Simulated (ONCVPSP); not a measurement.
# Building the ONCV potential for lanthanum (La) (PBE, scalar-relativistic).

ONCVPSP 4.0.1 was run on this input:

```
# ATOM AND REFERENCE CONFIGURATION
# atsym  z   nc   nv     iexc    psfile
  La 57.00    9    4        4      upf
#
#   n    l    f
    1    0    2.00
    2    0    2.00
    2    1    6.00
    3    0    2.00
    3    1    6.00
    3    2   10.00
    4    0    2.00
    4    1    6.00
    4    2   10.00
    5    0    2.00
    5    1    6.00
    5    2    1.00
    6    0    2.00
#
# PSEUDOPOTENTIAL AND OPTIMIZATION
# lmax
    3
#
#   l,   rc,      ep,       ncon, nbas, qcut
    0    2.50    0.00    5    9    4.30
    1    2.75    0.00    3    7    5.80
    2    3.25    0.00    4    8    5.40
    3    2.55    0.18    4    8    4.70
#
# LOCAL POTENTIAL
# lloc, lpopt,  rc(5),   dvloc0
    4    2    2.00    6.00
#
# VANDERBILT-KLEINMAN-BYLANDER PROJECTORs
# l, nproj, debl
    0    2    2.60
    1    2    1.40
    2    2    1.00
    3    3    2.70
#
# MODEL CORE CHARGE
# icmod, fcfact, rcfact
    3    6.00    1.35
#
# LOG DERIVATIVE ANALYSIS
# epsh1, epsh2, depsh
   -3.00    5.00    0.02
#
# OUTPUT GRID
# rlmax, drl
    6.00    0.01
#
# TEST CONFIGURATIONS
# ncnf
    4
# nvcnf
#   n    l    f
    4
    5    0    2.00
    5    1    6.00
    5    2    1.00
    6    0    1.00
#
    4
    5    0    2.00
    5    1    6.00
    5    2    1.00
    6    0    0.00
#
    4
    5    0    2.00
    5    1    6.00
    5    2    0.00
    6    0    0.00
#
    5
    5    0    2.00
    5    1    6.00
    5    2    0.00
    6    0    1.00
    4    3    1.00
#
```

Command:

```bash
oncvpsp.x < La.dat > La.out
```

Resulting log (shortened: citation, most of the input echo, consistency checks and plot data are left out):

```
ONCVPSP  (Optimized Norm-Conservinng Vanderbilt PSeudopotential)
scalar-relativistic version 4.0.1

#   n    l    f        energy (Ha)
    1    0    2.00    -1.4241312E+03
    2    0    2.00    -2.2670674E+02
    2    1    6.00    -2.0317999E+02
    3    0    2.00    -4.8489974E+01
    3    1    6.00    -4.0978394E+01
    3    2   10.00    -3.0189826E+01
    4    0    2.00    -9.7921650E+00
    4    1    6.00    -7.3497849E+00
    4    2   10.00    -3.8163526E+00
    5    0    2.00    -1.4304383E+00
    5    1    6.00    -8.2320022E-01
    5    2    1.00    -1.1356961E-01
    6    0    2.00    -1.3522399E-01

Reference configufation results
  iterations    25
  all-electron total energy (Ha)   -8.49328529D+03

Begin loop to  construct optimized pseudo wave functions
and semi-local pseudopoentials for all angular momenta

Calculating optimized projector #   1

 for l=   0

    Fraction of norm inside rc  0.952078
    Optimizing pswf for qcut=   4.30 a_B^-1,  ecut=   9.23 Ha
    Residual kinetic energy error=  2.25D-04 Ha

    Energy error per electron        Cutoff
         Ha          eV             Ha
         0.01000     0.27211        5.79
         0.00100     0.02721        7.92
         0.00010     0.00272       17.04
         0.00001     0.00027       35.71

Calculating optimized projector #   2

 for l=   0

    Fraction of norm inside rc  0.069761
    Optimizing pswf for qcut=   4.30 a_B^-1,  ecut=   9.23 Ha
    Residual kinetic energy error=  1.13D-04 Ha

    Energy error per electron        Cutoff
         Ha          eV             Ha
         0.01000     0.27211        3.75
         0.00100     0.02721        7.20
         0.00010     0.00272        9.56
         0.00001     0.00027       24.70

   Wellstate for l =  1  n =  7
     eigenvalue =   0.5768
     asymptotic potential =   1.0768
     half-point radius =  6.6178

Calculating optimized projector #   1

 for l=   1

    Fraction of norm inside rc  0.923293
    Optimizing pswf for qcut=   5.80 a_B^-1,  ecut=  16.84 Ha
    Residual kinetic energy error=  2.63D-08 Ha

    Energy error per electron        Cutoff
         Ha          eV             Ha
         0.01000     0.27211        3.63
         0.00100     0.02721        7.50
         0.00010     0.00272       10.77
         0.00001     0.00027       12.88

Calculating optimized projector #   2

 for l=   1

    Fraction of norm inside rc  0.128675
    Optimizing pswf for qcut=   5.80 a_B^-1,  ecut=  16.84 Ha
    Residual kinetic energy error=  2.49D-08 Ha

    Energy error per electron        Cutoff
         Ha          eV             Ha
         0.01000     0.27211        3.53
         0.00100     0.02721        7.00
         0.00010     0.00272       10.90
         0.00001     0.00027       13.06

   Wellstate for l =  2  n =  7
     eigenvalue =   0.8864
     asymptotic potential =   1.3864
     half-point radius =  6.5427

Calculating optimized projector #   1

 for l=   2

    Fraction of norm inside rc  0.654070
    Optimizing pswf for qcut=   5.40 a_B^-1,  ecut=  14.57 Ha
    Residual kinetic energy error=  2.83D-09 Ha

    Energy error per electron        Cutoff
         Ha          eV             Ha
         0.01000     0.27211        4.35
         0.00100     0.02721        6.24
         0.00010     0.00272        8.02
         0.00001     0.00027        9.60

Calculating optimized projector #   2

 for l=   2

    Fraction of norm inside rc  0.188529
    Optimizing pswf for qcut=   5.40 a_B^-1,  ecut=  14.57 Ha
    Residual kinetic energy error=  2.81D-09 Ha

    Energy error per electron        Cutoff
         Ha          eV             Ha
         0.01000     0.27211        4.92
         0.00100     0.02721        6.66
         0.00010     0.00272        8.20
         0.00001     0.00027        9.48

WARNING wellstate: localized bound state found for n= 4 l= 3
WARNING this state with energy -0.15967358
WARNING will be used for the first projector

   Wellstate for l =  3  n =  7
     eigenvalue =   2.5403
     asymptotic potential =   3.0403
     half-point radius =  4.6185

   Wellstate for l =  3  n =  8
     eigenvalue =   5.2403
     asymptotic potential =   5.7403
     half-point radius =  4.0150

Calculating optimized projector #   1

 for l=   3

    Fraction of norm inside rc  0.953431
    Optimizing pswf for qcut=   4.70 a_B^-1,  ecut=  11.03 Ha
    Residual kinetic energy error=  3.62D-02 Ha

    Energy error per electron        Cutoff
         Ha          eV             Ha
         0.01000     0.27211       23.83
         0.00100     0.02721       41.26
         0.00010     0.00272       53.61
         0.00001     0.00027       82.90

Calculating optimized projector #   2

 for l=   3

    Fraction of norm inside rc  0.204893
    Optimizing pswf for qcut=   4.70 a_B^-1,  ecut=  11.03 Ha
    Residual kinetic energy error=  4.69D-01 Ha

    Energy error per electron        Cutoff
         Ha          eV             Ha
         0.01000     0.27211       49.75
         0.00100     0.02721       57.22
         0.00010     0.00272       78.37

Calculating optimized projector #   3

 for l=   3

    Fraction of norm inside rc  0.217946
    Optimizing pswf for qcut=   4.70 a_B^-1,  ecut=  11.03 Ha
    Residual kinetic energy error=  2.03D+00 Ha

    Energy error per electron        Cutoff
         Ha          eV             Ha
         0.01000     0.27211       38.24
         0.00100     0.02721       61.28
         0.00010     0.00272       67.71
         0.00001     0.00027       74.00

Construct Vanderbilt / Kleinmman-Bylander projectors

B matrix Hermiticity error, ll=   0
   1   2    8.4767E-05

  Orthonormal projector coefficients -3.4502E+00 -9.7765E-01

B matrix Hermiticity error, ll=   1
   1   2   -9.4615E-05

  Orthonormal projector coefficients -4.2648E+00 -2.4879E+00

B matrix Hermiticity error, ll=   2
   1   2   -4.4367E-05

  Orthonormal projector coefficients  4.3090E+00 -3.0595E+00

B matrix Hermiticity error, ll=   3
   1   2    2.4355E-04
   1   3   -4.6633E-04
   2   3    1.7766E-04

  Orthonormal projector coefficients -1.0434E+01 -9.3813E+00 -4.6304E+00

Model core correction analysis
  based on d2Exc/dn_idn_j

d2excae - all-electron derivatives

   -2.647399D-02   -2.303823D-02   -9.196295D-03   -1.703597D-03
   -2.303823D-02   -2.298173D-02   -1.276485D-02   -2.609921D-03
   -9.196074D-03   -1.276472D-02   -1.752395D-02   -1.326966D-02
   -1.703222D-03   -2.609119D-03   -1.326585D-02   -2.348697D-02

d2excps - pseudofunction derivatives with no core correction

   -3.402774D-02   -2.668914D-02   -1.010527D-02   -2.574250D-03
   -2.668998D-02   -2.501870D-02   -1.320248D-02   -3.070158D-03
   -1.010518D-02   -1.320230D-02   -1.754974D-02   -1.338928D-02
   -2.574277D-03   -3.069391D-03   -1.338548D-02   -2.358729D-02

rms 2nd derivative error    2.396459E-03

rmatch, rhocmatch    1.2148    3.2284

Teter function model core charge with specified parameters

d2excps - pseudofunction derivatives with core correction

   -2.238537D-02   -2.033015D-02   -9.069034D-03   -1.499122D-03
   -2.033004D-02   -2.093124D-02   -1.252101D-02   -2.525069D-03
   -9.068796D-03   -1.252084D-02   -1.744744D-02   -1.329147D-02
   -1.498726D-03   -2.524262D-03   -1.328767D-02   -2.347542D-02

rms 2nd derivative error    1.496780E-03

Pseudoatom total energy  -32.063798

Diagnostic tests using Vanderbilt-Kleinman-Bylander pseudopotentials
  1 or more projectors used as specified by nproj input data

   l    rcore       rmatch      e in        delta e   norm test  slope test

   0   2.5052707   2.5813362  -1.4304383  -0.0000007   1.0001168   1.0001110
   0   2.5052707   2.5813362  -0.1352240   0.0000009   1.0000176   1.0000153

   1   2.7569085   2.8406142  -0.8232002  -0.0000024   1.0000681   1.0000668
   1   2.7569085   2.8406142   0.5767998   0.0000136   1.0001192   1.0001192

   2   3.2596113   3.3585801  -0.1135696   0.0000002   1.0000320   1.0000367
   2   3.2596113   3.3585801   0.8864304   0.0000082   1.0000650   1.0000650

   3   2.5506367   2.6280795  -0.1596736  -0.0000003   0.9999353   0.9999387
   3   2.5506367   2.6280795   2.5403264   0.0000023   1.0001941   1.0001941
   3   2.5506367   2.6280795   5.2403264   0.0000556   1.0001549   1.0001549

 Testing for bound ghosts
   n   l    E NL Schr. Eq   E Basis Diag.   E Cutoff

   1   0       -1.430439       -1.430433     55.93
   2   0       -0.135223       -0.117160     55.93

   2   1       -0.823203       -0.823154     29.50

   3   2       -0.113569       -0.113080     32.42

   4   3       -0.159674       -0.159543     76.04

 Testing for highly-localized positive-energy ghosts
       l    <radius>/rc     E Basis Diag.   E Cutoff

Test configuration 0

   n   l     f        eae           eps        diff
   1   0  2.0000-1424.13117956
   2   0  2.0000 -226.70673945
   2   1  6.0000 -203.17998646
   3   0  2.0000  -48.48997445
   3   1  6.0000  -40.97839441
   3   2 10.0000  -30.18982646
   4   0  2.0000   -9.79216496
   4   1  6.0000   -7.34978495
   4   2 10.0000   -3.81635258
   5   0  2.0000   -1.43043826   -1.43043900   -7.40D-07
   5   1  6.0000   -0.82320022   -0.82320262   -2.40D-06
   5   2  1.0000   -0.11356961   -0.11356940    2.04D-07
   6   0  2.0000   -0.13522399   -0.13522308    9.05D-07

    Total energies and differences
      AE_ref= -8.49328529D+03  AE_tst= -8.49328529D+03  dif=  0.00D+00
      PS_ref= -3.20637982D+01  PS_tst= -3.20637982D+01  dif= -9.95D-14
      PSP excitation error=  9.95D-14

Test configuration 1

   n   l     f        eae           eps        diff
   1   0  2.0000-1424.34753378
   2   0  2.0000 -226.92230502
   2   1  6.0000 -203.39558312
   3   0  2.0000  -48.70554481
   3   1  6.0000  -41.19396476
   3   2 10.0000  -30.40536611
   4   0  2.0000  -10.00745267
   4   1  6.0000   -7.56500342
   4   2 10.0000   -4.03138876
   5   0  2.0000   -1.64426872   -1.64472392   -4.55D-04
   5   1  6.0000   -1.03637706   -1.03645518   -7.81D-05
   5   2  1.0000   -0.31269927   -0.31257413    1.25D-04
   6   0  1.0000   -0.30662357   -0.30668399   -6.04D-05

    Total energies and differences
      AE_ref= -8.49328529D+03  AE_tst= -8.49306604D+03  dif=  2.19D-01
      PS_ref= -3.20637982D+01  PS_tst= -3.18444892D+01  dif=  2.19D-01
      PSP excitation error= -6.02D-05

Test configuration 2

   n   l     f        eae           eps        diff
   1   0  2.0000-1424.60227329
   2   0  2.0000 -227.17598930
   2   1  6.0000 -203.64930187
   3   0  2.0000  -48.95911438
   3   1  6.0000  -41.44753351
   3   2 10.0000  -30.65891751
   4   0  2.0000  -10.26030449
   4   1  6.0000   -7.81771601
   4   2 10.0000   -4.28376684
   5   0  2.0000   -1.89340706   -1.89458804   -1.18D-03
   5   1  6.0000   -1.28320432   -1.28343212   -2.28D-04
   5   2  1.0000   -0.54013122   -0.53982231    3.09D-04

    Total energies and differences
      AE_ref= -8.49328529D+03  AE_tst= -8.49266590D+03  dif=  6.19D-01
      PS_ref= -3.20637982D+01  PS_tst= -3.14441610D+01  dif=  6.20D-01
      PSP excitation error= -2.48D-04

Test configuration 3

   n   l     f        eae           eps        diff
   1   0  2.0000-1424.99408185
   2   0  2.0000 -227.57172634
   2   1  6.0000 -204.04483573
   3   0  2.0000  -49.35267904
   3   1  6.0000  -41.84109470
   3   2 10.0000  -31.05301443
   4   0  2.0000  -10.64986060
   4   1  6.0000   -8.20691037
   4   2 10.0000   -4.67240672
   5   0  2.0000   -2.26616219   -2.26612959    3.26D-05
   5   1  6.0000   -1.64429282   -1.64432033   -2.75D-05

    Total energies and differences
      AE_ref= -8.49328529D+03  AE_tst= -8.49196951D+03  dif=  1.32D+00
      PS_ref= -3.20637982D+01  PS_tst= -3.07479650D+01  dif=  1.32D+00
      PSP excitation error= -5.84D-05

Test configuration 4

   n   l     f        eae           eps        diff
   1   0  2.0000-1424.12010502
   2   0  2.0000 -226.67315218
   2   1  6.0000 -203.15015416
   3   0  2.0000  -48.41813455
   3   1  6.0000  -40.90737716
   3   2 10.0000  -30.12245624
   4   0  2.0000   -9.74027230
   4   1  6.0000   -7.30505763
   4   2 10.0000   -3.78571906
   5   0  2.0000   -1.52508190   -1.53937147   -1.43D-02
   5   1  6.0000   -0.94099945   -0.94664054   -5.64D-03
   6   0  1.0000   -0.28689340   -0.28576229    1.13D-03
   4   3  1.0000   -0.19377081   -0.27238744   -7.86D-02

    Total energies and differences
      AE_ref= -8.49328529D+03  AE_tst= -8.49305627D+03  dif=  2.29D-01
      PS_ref= -3.20637982D+01  PS_tst= -3.18792939D+01  dif=  1.85D-01
      PSP excitation error=  4.45D-02
```

The run took about 11 s on one core of a shared server CPU.
